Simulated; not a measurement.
A structure relaxed at r2SCAN-D4/def2-SVP, charge 0, singlet:

```xyz
12

Ga    0.995   -1.579   -0.365
H     2.477   -1.567    0.110
H     0.216   -2.710   -1.098
N     0.041   -0.064   -0.014
C    -1.348    0.107   -0.379
C     0.594    1.092    0.655
H    -1.984    0.296    0.511
H    -1.734   -0.792   -0.884
H    -1.490    0.969   -1.063
H     1.650    0.925    0.917
H     0.541    1.999    0.018
H     0.044    1.325    1.591
```

Q: Give its formula, name or SMILES and point group.

A: GaH2(NMe2) (C₂H₈GaN). Point group C2v (tolerance 0.1 Å).

Q: Summarise the bond lengths by kind (pairs closer than 1.2 times the sum of covalent radii, bridged metal pairs left out).

A: 2 × C–N 1.45 Å; 1 × Ga–N 1.82 Å; 6 × C–H 1.10 to 1.11 Å; 2 × Ga–H 1.56 Å.

Timing: the r2SCAN-D4/def2-SVP relaxation behind this (12 atoms in its input) took 6.5 s (wall time) on 4 threads of Arm Neoverse V2. The host was shared, and the program was a development build.
